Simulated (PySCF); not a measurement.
**¹⁵N chemical shifts**

Calculated, not measured (PySCF 2.14.0 with density-fitted response routines): geometry: GFN2-xTB, shielding tensors at PBE0/pcSseg-1 (GIAO). Fast rotation and ring inversion assumed for equivalent nuclei, a single conformation, non-relativistic, isolated molecule.

Shieldings were converted by a linear fit to measured shifts: ¹⁵N (scatter 6.3 ppm rms vs CH3NO2, solution or neat liquid). Occasional misses reach two or three times the rms, and more in compound classes unlike the fitted ones.

Task: Match the shifts -2.1, -110.7, -256.9, -292.5, -381.5 ppm to `C#C[SiH2]N(C)C`, `COc1cc(F)cc[n+]1[O-]`, `NC(=O)C1=CCCC=C1`, `C=N[SiH2]C1CC1`, `C=C[C@@H]1C=C[C@H]1NC=O`.

Result: -2.1: C=N[SiH2]C1CC1 (imine nitrogen); -110.7: COc1cc(F)cc[n+]1[O-] (cationic ring nitrogen); -256.9: C=C[C@@H]1C=C[C@H]1NC=O (amide-type nitrogen); -292.5: NC(=O)C1=CCCC=C1 (amide-type nitrogen); -381.5: C#C[SiH2]N(C)C (nitrogen bonded to 2 C, Si).

Time and hardware: 5 timed runs behind this (PBE0/pcSseg-1 NMR shielding; inputs of 15 to 18 atoms) needed 15 s to 2.5 min of wall time each (median 71 s), on one thread of Intel Xeon at 2.5 GHz (where recorded). Some hosts were shared with other jobs, which can slow a run.
